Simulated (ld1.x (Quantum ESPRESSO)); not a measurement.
## Pseudopotential generation for Si (Z = 14): PAW, revPBE, scalar-relativistic.

* Element: Si (Z = 14)
* Generator: ld1.x (Quantum ESPRESSO) 7.5
* Type: PAW
* Functional: revPBE
* Relativity: scalar-relativistic
* Frozen core: [Ne]
* Valence charge: 4
* Reference configuration: 3s2 3p2
* Partial waves: 3s (bound): rcut 0.50, rcutus 0.60 bohr; 3s channel at 0.9 Ry: rcut 0.50, rcutus 0.60 bohr; 3p (bound): rcut 2.45, rcutus 2.60 bohr; 3p channel at 1.8 Ry: rcut 2.45, rcutus 2.60 bohr
* Local potential: all-electron potential smoothed inside 1.70 bohr (lloc = -2)
* Core correction: Bessel-smoothed model core, default radius (core density twice the valence density)
* Augmentation charge: BESSEL, radius 0.55 bohr

All-electron outer shells of the reference configuration (revPBE, scalar-relativistic, ld1.x):

| shell | level (eV) | outermost node (bohr) | outermost maximum (bohr) |
| --- | --- | --- | --- |
| 2s | -139.61 | 0.15 | 0.45 |
| 2p | -95.53 | – | 0.39 |
| 3s | -10.78 | 0.72 | 1.80 |
| 3p | -4.06 | 0.72 | 2.17 |

Task: Does this generation succeed?

Result: No. ld1.x (Quantum ESPRESSO) 7.5 stopped with "new_paw_hamiltonian: negative rho": the spherical valence density built from the smooth waves and the augmentation charge turned negative at some radius. The 3s radius of 0.60 bohr lies inside the outermost node of the all-electron wave at 0.72 bohr.

Time and hardware: the run behind this lasted 0.13 s of wall time on one thread (processor not recorded).
